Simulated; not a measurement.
A set of 12 reactions (ligand exchange), with CCSD(T)/CBS values in kJ/mol:

```
                                                               reaction      ΔE
`O[SiH2]S[SiH2]Cl` + `C[SiH](S)Cl` → `C[SiH](Cl)S[SiH2]Cl` + `O[SiH2]S`    -0.7
        `[SiH3]BO[SiH3]` + `CN[SiH3]` → `CN([SiH3])B[SiH3]` + `O[SiH3]`   -12.8
         `[SiH3][CH2][AlH][Cl]` + CH₃SH → `CS[SiH3]` + `[CH3][AlH][Cl]`   -45.6
                          `C#CC[SiH2]C` + `CCS` → `CCS[SiH2]C` + `C#CC`   -60.7
             `C[SiH2]N[SiH2]F` + `B[SeH]` → `B[Se][SiH2]C` + `N[SiH2]F`    -4.0
              `BN(C)[SiH2]F` + `CN[SiH3]` → `CN([SiH3])[SiH2]F` + `BNC`   -26.9
                       `[GaH2][GaH2]` + `BN` → `B[NH][GaH2]` + `[GaH3]`    -2.3
          `[OH][AlH][CH2]N[SiH3]` + NH₃ → `[NH2][AlH][OH]` + `CN[SiH3]`  -103.9
                             `N[SiH](F)CO` + NH₃ → `N[SiH](N)F` + CH₃OH   -81.7
 `[OH][GeH2][O][SiH](O)O` + `CNC` → `CN(C)[SiH](O)O` + `[OH][GeH2][OH]`    74.4
                    `BO[SiH2]B` + `N[SiH2]F` → `B[SiH2]N[SiH2]F` + `BO`    34.1
                                            `OBBS` + NH₃ → `NBO` + `BS`  -137.0
```

Isolated molecules relaxed with PBE0-D4/def2-TZVP; ΔE leaves out vibrations. CBS: MP2 limit from def2 TZ/QZ plus the TZ coupled-cluster correction, frozen cores. This one scheme is used for every species. DFT in def2-TZVPP. B3LYP here is the variant with VWN-RPA as its local correlation; programs differ in this. For Ga, Ge, Se outer-core shells are correlated without core-valence functions, which leaves a few kJ/mol of doubt a bond. Scalar relativity is left out up to krypton. One conformer a species, not always the lowest.

Question: Give the mean, mean absolute and largest difference (level minus CCSD(T)/CBS, kJ/mol) for: PBE-D4, PBE0-D4, B3LYP-D4, ωB97X-V, B2PLYP, PBE, r2SCAN, HF/def2-TZVPP, MP2/def2-TZVPP, SCS-MP2/def2-TZVPP, CCSD/def2-TZVPP, HF/def2-QZVPP, SCS-MP2/def2-QZVPP, MP2/CBS(def2). (Best estimate.)

Answer: The calculation gave: 
```
             level  mean  mean absolute  largest
            PBE-D4   0.6            6.4     14.8
           PBE0-D4   0.4            3.8     11.0
          B3LYP-D4   0.8            2.3      6.1
           ωB97X-V   0.7            1.6      5.9
            B2PLYP   0.3            3.7     -9.4
               PBE   1.4            5.1     16.7
            r2SCAN  -0.2            2.1      5.1
     HF/def2-TZVPP   2.9           13.5     32.6
    MP2/def2-TZVPP  -2.8            2.9    -11.4
SCS-MP2/def2-TZVPP  -1.2            3.7    -11.8
   CCSD/def2-TZVPP   1.1            3.3      6.1
     HF/def2-QZVPP   3.1           14.1     33.7
SCS-MP2/def2-QZVPP  -1.3            3.4    -10.3
     MP2/CBS(def2)  -3.0            3.1     -7.0
```

The largest T1 diagnostic in the set is 0.016, for `OBBS` (customary mark 0.02).

CCSD(T)/CBS is a level of theory with its own doubt, and the functionals carry their triple-zeta basis error, so these figures describe this set and don't rank the functionals.

Wall-clock times of runs on species here (4 to 15 atoms): PBE-D4/def2-TZVPP single point (43 runs), 0.4 to 7 s each on 2 to 4 threads, plus one NVIDIA H100 GPU for 4 of the runs; B3LYP-D4/def2-TZVPP single point (43 runs), 0.5 to 12 s each on 2 to 4 threads, plus one NVIDIA H100 GPU for 4 of the runs; wB97X-V/def2-TZVPP single point (43 runs), 0.9 to 20 s each on 2 to 4 threads, plus one NVIDIA H100 GPU for 4 of the runs; CCSD(T)/def2-QZVPP single point (10 runs), 4.5 s to 3.2 min each on 2 to 4 threads, plus one NVIDIA H100 GPU for 2 of the runs; CCSD(T)/def2-TZVPP single point (43 runs), 1.4 s to 9.7 min each on 2 to 4 threads, plus one NVIDIA H100 GPU for 5 of the runs; PBE0-D4/def2-TZVP vibrational analysis (31 runs), 7.5 s to 5.2 min each on 2 to 4 threads. They ran on various AMD EPYC, Arm Neoverse and Intel Xeon processors (where recorded). Some hosts and some GPUs were shared, so the times are rough. The program was a development build.
